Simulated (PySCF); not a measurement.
Here is a job for PySCF.
```python
from pyscf import gto, scf, cc

mol = gto.M(
    atom='''
Cl    1.886515   -0.449020   -0.026176
Si   -0.000000   -0.000000   -0.000000
Cl   -1.332436   -1.409159   -0.011368
Cl   -0.554079    1.858179    0.037544
''',
    basis='sto-3g',
    charge=1,
    spin=0,
    verbose=4,
)

mf = scf.RHF(mol)
mf.kernel()

mycc = cc.CCSD(mf, frozen=20)
mycc.kernel()
et = mycc.ccsd_t()
print('E(CCSD(T)) = %.10f' % (mycc.e_tot + et))
```

Problem. What does this run give for the MP2 correlation energy, number of basis functions, coupled-cluster correlation energy (without the perturbative part), SCF-reference HOMO-LUMO gap, SCF-reference Mulliken (on the basis functions themselves) charges in atom order, nuclear repulsion energy?

Solution. 
| Property | Value |
|---|---|
| MP2 correlation energy | -0.0619 Eh |
| number of basis functions | 36 |
| coupled-cluster correlation energy (without the perturbative part) | -0.0736 Eh |
| SCF-reference HOMO-LUMO gap | 14.38 eV |
| SCF-reference Mulliken (on the basis functions themselves) charges in atom order | Cl1 -0.08, Si2 1.24, Cl3 -0.08, Cl4 -0.08 |
| nuclear repulsion energy | 331.4022 Eh |
